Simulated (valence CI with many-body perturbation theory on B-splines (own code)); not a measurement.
# Cm64+ in three bases

Calculated by configuration interaction combined with many-body perturbation theory (CI+MBPT): four valence electrons over a frozen Dirac-Fock core [Ar] 3d10, a basis of 9 s, 9 p, 8 d, 6 f, 3 g, 1 h functions for each j, with the one-electron correlation potential Σ1, the two-electron term Σ2, the three-electron term Σ3, Breit, model QED; selected CI, second order for the rest, scaled by the run's own slope (own B-spline code, finite nucleus).

No measured spectrum was set against this ion. As an estimate, large intervals hold to a few tenths of a per cent, small ones and those within an open d or f shell to about a per cent.

The reference run has the lowest level (4s^2 4p1/2^2) J=0 and an ionisation energy of 4793.32 eV. Its largest variational space holds 19999 state functions.

Levels are named by their leading jj configuration (3d3/2^4 stands for four electrons in 3d with j = 3/2), which in mixed levels can hold well under half, so a name can repeat and another be missing.

Changed runs:
A. basis 6 s, 6 p, 5 d, 3 f, 1 g
B. basis 5 s, 5 p, 4 d, 2 f

Excitation energies of the reference run in cm⁻¹, and shifts in cm⁻¹:

| Level | Reference | A | B |
| --- | --- | --- | --- |
| (4s^2 4p1/2 4p3/2) J=1 | 3125210 | -170 | -579 |
| (4s^2 4p1/2 4p3/2) J=2 | 3173850 | -48 | -100 |
| (4s 4p1/2^2 4p3/2) J=2 | 4411200 | -176 | -523 |
| (4s 4p1/2^2 4p3/2) J=1 | 4578230 | -50 | +26 |
| (4s^2 4p1/2 4d3/2) J=2 | 5003300 | -55 | +161 |
| (4s^2 4p1/2 4d3/2) J=1 | 5230150 | +256 | +1549 |
| (4s^2 4p1/2 4d5/2) J=2 | 5756840 | -15 | +412 |
| (4s^2 4p1/2 4d5/2) J=3 | 5769850 | +117 | +979 |
| (4s 4p1/2^2 4d3/2) J=1 | 6303910 | -108 | +141 |
| (4s^2 4p3/2^2) J=2 | 6336480 | -180 | -489 |
| (4s 4p1/2^2 4d3/2) J=2 | 6352740 | +0.8 | +557 |
| (4s^2 4p3/2^2) J=0 | 6444740 | -60 | -58 |
| Ionisation energy (eV) | 4793.32 | -0.05 | -0.17 |

Timing: 3 timed runs behind this took 20 to 40 s of wall time each, on one thread of Arm Neoverse V2. The hosts were shared with other jobs, which can slow a run.
